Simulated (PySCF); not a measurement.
Constitutional and geometric isomers with formula CH7B2N. Gas-phase values, no solvent. One relaxed conformer stands for each flexible species; it need not be the lowest. Strings in code marks are SMILES.

These are ωB97X-D3(BJ)/def2-TZVP // B3LYP-D3(BJ)/def2-TZVP (PySCF) values and carry that method's errors. Excitations are Tamm–Dancoff values on a coarser integration grid. The basis has no diffuse functions, so Rydberg states are missing or too high.

| species | HOMO (eV) | S1–T1 gap (TDA) (eV) | HOMO–LUMO gap (eV) | S1 oscillator strength |
|---|---|---|---|---|
| `BBCN` | -9.12 | ___ | 9.57 | 0.001 |
| `BCNB` | -10.24 | 0.41 | ___ | 0.007 |
| `BNBC` (B–N–B–C torsion 180°) | -11.55 | 0.55 | 12.74 | 0.001 |
| `BN(B)C` | -11.17 | ___ | 12.04 | 0.001 |
| `BC(B)N` | ___ | 0.41 | ___ | 0.032 |
| `BCBN` | -10.85 | ___ | 11.78 | 0.005 |
| `B(NC)B` | -10.22 | 0.72 | 10.88 | ___ |
| `CBBN` (C–B–B–N torsion 93°) | ___ | 0.69 | 11.09 | 0.006 |

Problem. Complete the blanks.

Solution. 
- `BBCN`, S1–T1 gap (TDA) (eV): 0.49
- `BCNB`, HOMO–LUMO gap (eV): 10.80
- `BN(B)C`, S1–T1 gap (TDA) (eV): 0.65
- `BC(B)N`, HOMO (eV): -9.43
- `BC(B)N`, HOMO–LUMO gap (eV): 9.81
- `BCBN`, S1–T1 gap (TDA) (eV): 0.58
- `B(NC)B`, S1 oscillator strength: 0.009
- `CBBN` (C–B–B–N torsion 93°), HOMO (eV): -9.95
